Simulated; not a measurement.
Q: Coulomb parameter of the 5f shell of the mendelevium ion Md2+ in the model configuration [Rn] 5f12 7s1, as a second difference U = [E(n + 0.5) + E(n - 0.5) - 2 E(n)] / (0.5)^2 with all orbitals relaxed. "Bare": the charge of the atom changes with n. "Screened": the 7s shell takes up the change at fixed total charge, which measures U(5f,5f) + U(7s,7s) - 2 U(5f,7s). Calculated with a radial shooting solver on a logarithmic mesh with Libxc functionals: scalar-relativistic Kohn-Sham, r2SCAN, spin-unpolarised, spherical densities, finite nucleus; meta-GGA in the generalised Kohn-Sham scheme; Fermi nuclear charge, rms radius 5.89 fm (estimated from 0.836 A^(1/3) + 0.57 fm). Estimate both.

A: U(bare) = 15.407 eV, U(screened by 7s) = 4.519 eV, against the Slater integral F0(5f,5f) = 23.985 eV with frozen orbitals.

Cost: 5 timed runs behind this took 0.21 to 0.23 s of wall time each (median 0.23 s), on one thread (processor not recorded).
